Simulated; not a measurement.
BH5S (SMILES B.S) moved off its minimum; all values from the program, cores frozen in correlated methods.
(charge 0, multiplicity 1)
```xyz
7

B     -1.24928    -0.67160    -0.01624
H     -1.25476    -1.19628     1.08212
H     -1.99214     0.28987    -0.13563
H     -1.11490    -1.42554    -0.94437
S      0.49583     0.36949     0.06293
H      1.45545    -0.63263    -0.00194
H      0.69954     0.76085    -1.17053
```

Forces at HF/def2-TZVPP (eV/Å):

```
atom      Fx      Fy      Fz
----  ------  ------  ------
B1    -0.430   0.018   0.221
H2    -0.017   0.208  -0.306
H3     0.044  -0.510  -0.056
H4    -0.158   0.165   0.042
S5     1.550  -1.212   0.511
H6    -0.992   1.153   0.119
H7     0.004   0.178  -0.531
```

### Question
Give the forces (eV/Å), the total energy and the dipole at CCSD(T)/aug-cc-pV(T+d)Z.

### Answer

```tsv
atom	Fx	Fy	Fz
B1	-0.075	0.147	0.142
H2	0.035	0.202	-0.215
H3	0.068	-0.381	-0.041
H4	-0.114	0.112	-0.019
S5	0.710	-1.075	1.030
H6	-0.722	0.824	-0.013
H7	0.098	0.171	-0.885
```
Energy -425.5033 hartree, dipole 3.72 D.
